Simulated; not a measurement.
Species: Sg III. Configuration: [Rn] 5f14 6d4 (not the ground configuration).

All-electron calculation, Dirac Kohn-Sham, PBEsol, spin-unpolarised, spherical densities, point nucleus; open shells are shared between the two j in proportion to 2j + 1. Program: a radial shooting solver on a logarithmic mesh with Libxc functionals.

Energy parts (eV):
| part | energy |
|---|---|
| total | -1110709.04 |
| kinetic | 1519153.67 |
| electron-nucleus | -3014369.74 |
| Hartree | 401389.26 |
| exchange-correlation | -16882.23 |

Orbitals (lengths in bohr, moments of r in powers of bohr; <r^-3> diverges for s and p1/2; r(max) is where P^2 peaks):
\begin{tabular}{lrrrrrr}
orbital & occ. & eigenvalue (eV) & <r^-3> & <r^2> & r(max) & <r> \\ \hline
1s1/2 & 2 & -165905.5 & - & 0.0001688 & 0.006026 & 0.01082 \\
2s1/2 & 2 & -32842.24 & - & 0.002428 & 0.03828 & 0.04452 \\
2p1/2 & 2 & -31771.00 & - & 0.001611 & 0.02593 & 0.03520 \\
2p3/2 & 4 & -23778.68 & 59860 & 0.002765 & 0.03693 & 0.04758 \\
3s1/2 & 2 & -8661.705 & - & 0.01592 & 0.1095 & 0.1172 \\
3p1/2 & 2 & -8183.002 & - & 0.01409 & 0.1004 & 0.1092 \\
3p3/2 & 4 & -6274.195 & 15840 & 0.02009 & 0.1219 & 0.1313 \\
3d3/2 & 4 & -5576.370 & 2858 & 0.01480 & 0.09255 & 0.1122 \\
3d5/2 & 6 & -5229.728 & 1994 & 0.01634 & 0.09794 & 0.1184 \\
4s1/2 & 2 & -2400.119 & - & 0.07203 & 0.2425 & 0.2522 \\
4p1/2 & 2 & -2177.610 & - & 0.07068 & 0.2376 & 0.2487 \\
4p3/2 & 4 & -1645.970 & 4512 & 0.09551 & 0.2775 & 0.2899 \\
4d3/2 & 4 & -1312.583 & 788.0 & 0.09169 & 0.2636 & 0.2821 \\
4d5/2 & 6 & -1222.347 & 531.5 & 0.09896 & 0.2742 & 0.2934 \\
4f5/2 & 6 & -783.2814 & 141.6 & 0.08681 & 0.2262 & 0.2738 \\
4f7/2 & 8 & -757.3866 & 129.6 & 0.09007 & 0.2307 & 0.2792 \\
5s1/2 & 2 & -594.3544 & - & 0.2858 & 0.4876 & 0.5053 \\
5p1/2 & 2 & -499.8019 & - & 0.3014 & 0.4954 & 0.5177 \\
5p3/2 & 4 & -354.5606 & 1223 & 0.4069 & 0.5727 & 0.6019 \\
5d3/2 & 4 & -220.7019 & 187.9 & 0.4752 & 0.5985 & 0.6470 \\
5d5/2 & 6 & -199.6948 & 123.9 & 0.5158 & 0.6215 & 0.6742 \\
6s1/2 & 2 & -106.8415 & - & 1.305 & 0.9983 & 1.081 \\
6p1/2 & 2 & -76.4999 & - & 1.568 & 1.067 & 1.182 \\
6p3/2 & 4 & -51.2816 & 195.6 & 2.331 & 1.278 & 1.440 \\
5f5/2 & 6 & -47.4815 & 21.15 & 0.8636 & 0.6980 & 0.8532 \\
5f7/2 & 8 & -43.7815 & 18.84 & 0.9153 & 0.7126 & 0.8774 \\
6d3/2 & 1.6 & -20.0306 & 15.57 & 4.726 & 1.647 & 2.024 \\
6d5/2 & 2.4 & -18.3639 & 9.579 & 5.347 & 1.749 & 2.153 \\
\end{tabular}

The highest occupied level is 6d5/2 at -18.364 eV. The density falls to 0.001 e/bohr^3 at r = 3.96 bohr. Summed over all electrons, <r^2> = 58.95 bohr^2, which gives a Langevin (diamagnetic) susceptibility term of -46.7 x 10^-6 cm^3/mol.

Cost: the calculation behind this took 0.23 s of wall time on one thread of Arm Neoverse V2. The host was shared with other jobs.
